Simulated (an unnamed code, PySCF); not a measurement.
Gas-phase reaction R1 → P1, each structure at its B3LYP-D3(BJ)/def2-TZVP stationary point, reached from a drawn start; harmonic modes at that level show minima.
R1, Ge2H9NO (SMILES N.[GeH3][O][GeH3]) (charge 0, multiplicity 1, Z-matrix in Å and degrees):
```
O
Ge 1 1.7842
Ge 1 1.7987 2 126.33
H 3 1.5325 1 108.30 2 118.73
H 3 1.5325 4 113.08 1 -120.04
H 2 1.5360 1 105.30 3 179.89
H 2 1.5417 6 111.27 1 -118.44
H 2 1.5418 6 111.27 7 -123.11
H 3 1.5492 4 110.24 5 -123.90
H 1 2.1795 2 138.54 6 0.21
N 10 1.0157 1 135.77 2 179.71
H 11 1.0131 10 108.02 1 121.97
H 11 1.0131 12 107.63 10 -116.41
```
P1, Ge2H9NO (SMILES [NH2][GeH3].[OH][GeH3]) (charge 0, multiplicity 1):
```xyz
13

Ge    -0.407    -1.629    -0.898
H     -0.706    -2.797    -1.856
H     -1.067    -0.345    -1.465
H     -1.020    -1.906     0.486
N      1.429    -1.539    -0.705
H      1.697    -0.703    -0.199
H      1.929    -1.572    -1.584
Ge    -0.522     2.097     0.834
H     -0.115     2.576    -0.561
H     -0.338     3.199     1.896
H     -1.963     1.558     0.866
O      0.628     0.754     1.176
H      0.455     0.307     2.010
```

P less R. No zero-point or thermal terms; no spin–orbit coupling. One arrangement of each flexible species, with no search for the lowest. No counterpoise correction.

Correlated levels freeze the cores. In cc and def2 sets filled d and f shells under p-block atoms count as core.

Programs: unnamed code; PySCF for the D3/D4 terms. All values are computed, each at the level named.

| level | reaction energy (meV) |
|---|---|
| HF/aug-cc-pVTZ | 403.1 |
| SVWN5/def2-TZVPPD | 280.4 |
| PBE-D3(BJ)/def2-TZVPPD | 292.2 |
| PBE-D4/def2-TZVPPD | 299.4 |
| B3LYP/def2-TZVPPD | 349.3 |
| CAM-B3LYP-D4/def2-TZVPPD | 348.3 |
| MP2/aug-cc-pVQZ | 417.6 |
| SCS-MP2/aug-cc-pVQZ | … |
| CCSD(T)/aug-cc-pVDZ | … |

Question: Complete the blanks.

Answer: 
- SCS-MP2/aug-cc-pVQZ, reaction energy (meV): 423.6
- CCSD(T)/aug-cc-pVDZ, reaction energy (meV): 360.6
